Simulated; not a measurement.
Reactions of C3H5I, SMILES `C=C(C)I`.

Computed with an electronic-structure code on PBE0-D4/def2-TZVP structures; ΔE is electronic, products minus reactants. CCSD(T)/CBS adds triple-zeta CCSD(T) − MP2 to the extrapolated MP2 energy (def2 sets, frozen cores). This one scheme is used for every species. Functionals use def2-TZVPP. Elements past krypton have def2 core potentials. For Br, I, Se outer-core shells are correlated without core-valence functions, which leaves a few kJ/mol of doubt a bond. Scalar relativity is left out up to krypton. One conformer a species, not always the lowest.

```json
{"reaction": "`C=C(C)I` + H₂Se → `C=C(C)[SeH]` + HI", "B2PLYP (kJ/mol)": "-2", "MP2/CBS(def2) (kJ/mol)": "3", "ωB97X-V (kJ/mol)": "-4", "CCSD(T)/CBS(def2) (kJ/mol)": "1"}
{"reaction": "`C=C(C)I` + HCl → `C=C(Cl)I` + CH₄", "B2PLYP (kJ/mol)": "33", "MP2/CBS(def2) (kJ/mol)": "35", "ωB97X-V (kJ/mol)": "35", "CCSD(T)/CBS(def2) (kJ/mol)": "38"}
{"reaction": "`C=C(C)I` + `[OH][Al]([F])[Br]` → `C[O][Al]([F])[Br]` + `C=CI`", "B2PLYP (kJ/mol)": "72", "MP2/CBS(def2) (kJ/mol)": "89", "ωB97X-V (kJ/mol)": "71", "CCSD(T)/CBS(def2) (kJ/mol)": "79"}
{"reaction": "`C=C(C)I` + `CO[SiH3]` → `CO[SiH2]C` + `C=CI`", "B2PLYP (kJ/mol)": "-30", "MP2/CBS(def2) (kJ/mol)": "-26", "ωB97X-V (kJ/mol)": "-30", "CCSD(T)/CBS(def2) (kJ/mol)": "-29"}
```

Largest T1 diagnostic: 0.011, for `CO[SiH3]`.

Wall-clock times of runs on species here (2 to 12 atoms): PBE0-D4/def2-TZVPP single point (12 runs), 0.2 to 3.6 s each; PBE0-D4/def2-TZVP vibrational analysis (10 runs), 1.5 s to 2.2 min each. They ran on 2 to 4 threads of various AMD EPYC and Arm Neoverse processors (where recorded). Some hosts were shared with other jobs. The program was a development build.
